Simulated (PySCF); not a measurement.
## Mayer bond orders and bond lengths

Species: C₄H₁₀Si₂.
Numbering: `[CH3:1][C:2]#[C:3][CH:4]([SiH3:5])[SiH3:6]` (hydrogens: H7, H8, H9 on C1; H10 on C4; H11, H12, H13 on Si5; H14, H15, H16 on Si6)

Geometry (GFN2-xTB, Å), atoms numbered from 1 in this order:
```xyz
16
C4H10Si2 angstrom
C      3.165    0.002    0.322
C      1.736   -0.013    0.078
C      0.556   -0.032   -0.140
C     -0.867   -0.039   -0.373
Si    -1.643   -1.589    0.431
Si    -1.612    1.615    0.230
H      3.562   -1.014    0.305
H      3.372    0.444    1.297
H      3.670    0.591   -0.444
H     -1.032   -0.105   -1.454
H     -1.007   -2.785   -0.126
H     -3.076   -1.609    0.126
H     -1.436   -1.555    1.880
H     -3.043    1.627   -0.084
H     -0.950    2.724   -0.463
H     -1.404    1.749    1.671
```

Bond orders from the PBE0/pcSseg-1 density (PySCF). Isolated species at its GFN2-xTB geometry, gas phase.

(1) How far do the computed orders between heavy atoms stray from the drawn ones?

(2) Give the Mayer order of every bond between heavy atoms, beside its length.

Results:

(1) The largest departure is 0.419, at C2–C3 (drawn triple, 2.581). Drawn single, order above 1.12: C1–C2 (1.234). Drawn single, order below 0.88: C4–Si5 (0.869) and C4–Si6 (0.869). Drawn double or triple, more than 0.30 short of the drawn order: C2–C3 (2.581).

(2) 
```json
{"bond": "C1–C2", "drawn as": "single", "length (Å)": "1.449", "Mayer order": "1.234"}
{"bond": "C2–C3", "drawn as": "triple", "length (Å)": "1.200", "Mayer order": "2.581"}
{"bond": "C3–C4", "drawn as": "single", "length (Å)": "1.443", "Mayer order": "1.008"}
{"bond": "C4–Si5", "drawn as": "single", "length (Å)": "1.911", "Mayer order": "0.869"}
{"bond": "C4–Si6", "drawn as": "single", "length (Å)": "1.911", "Mayer order": "0.869"}
```

By pair of heavy elements: C–C: lowest C3–C4 (1.008, 1.443 Å), highest C2–C3 (2.581, 1.200 Å); in 1 of the 3 pairs the longer bond (by over 0.003 Å) has the higher order (by 0.02 or more). C–Si: all 2 within 0.02 of one another (0.869 to 0.869).

Problem. And the bonds to hydrogen?

Solution. C–H: 0.91 to 0.93 (4 bonds); H–Si: 0.93 to 0.95 (6 bonds).

Problem. Sum the orders of all bonds at each heavy atom with more than one neighbour and set the sums beside the valence in the SMILES.

Solution. C1 4.014 (drawn 4), C2 3.815 (drawn 4), C3 3.589 (drawn 4), C4 3.660 (drawn 4), Si5 3.703 (drawn 4), Si6 3.703 (drawn 4). Orders between atoms that aren't bonded are not in these sums.

For a closed shell the Mayer order of atoms A and B is Σ (PS)μν (PS)νμ over the basis functions μ on A and ν on B, with P the density and S the overlap matrix.

Time and hardware: the PBE0/pcSseg-1 NMR shielding run behind this (16 atoms in its input) took 18 s on one thread (processor not recorded).
